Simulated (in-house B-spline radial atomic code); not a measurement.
# Ionising At³⁺ with different functionals

Computed with a B-spline radial code for spherical atoms: scalar-relativistic (spin-free X2C) Hamiltonian, Fermi nucleus of rms radius 5.53912 fm, spin-polarised at highest spin, spherical fractional occupations for the functionals, the average over the highest-spin determinants for Hartree-Fock. The ionisation energy is the difference of two self-consistent energies, [Xe] 4f14 5d10 6s2 6p2 → [Xe] 4f14 5d10 6s2 6p1, without Breit or QED terms; ε is the level of the shell that loses the electron (its least bound occupied spin orbital). There is no spin-orbit coupling in this Hamiltonian.

Hybrids are left out here: with spherical fractional occupations of an open shell their exact exchange keeps a self-interaction that integer-occupation calculations don't have.

```csv
method,rung,ΔSCF (eV),-ε(6p) (eV)
Hartree-Fock,Hartree-Fock,?,?
LDA VWN5,LDA,38.16,33.38
LDA PW92,LDA,38.15,33.37
LDA exchange-only,LDA,37.03,32.31
PBE,GGA,37.87,33.17
PBEsol,GGA,37.96,33.24
BLYP,GGA,37.75,32.96
RPBE,GGA,37.79,33.11
PW91,GGA,37.97,33.25
BP86,GGA,38.03,33.30
AM05,GGA,37.93,33.21
OLYP,GGA,37.78,33.11
TPSS,meta-GGA,37.81,33.17
SCAN,meta-GGA,38.14,33.61
r2SCAN,meta-GGA,38.12,33.54
revTPSS,meta-GGA,?,?
```

(1) What does revTPSS give?

(2) What does Hartree-Fock give?

(3) How do they compare with the NIST value?

Answers

(1) ΔSCF 37.83 eV, and -ε(6p) = 33.20 eV.

(2) ΔSCF 37.27 eV, and -ε(6p) = 37.53 eV.

(3) NIST lists 39.650 eV (semi-empirical, ground level to ground level). Errors run from -2.62 to -1.49 eV. The correlated functionals all miss on the same side by more than they spread, so the cause is common to them (spin-orbit coupling, Breit-QED terms, multiplet and fine-structure energies, or a listed next ion that isn't the cheapest removal here) and closeness doesn't rank the functionals. Hartree-Fock also lacks correlation.

Run times: 16 timed runs behind this needed 0.33 to 0.58 s of wall time each (median 0.37 s), on one thread (processor not recorded).
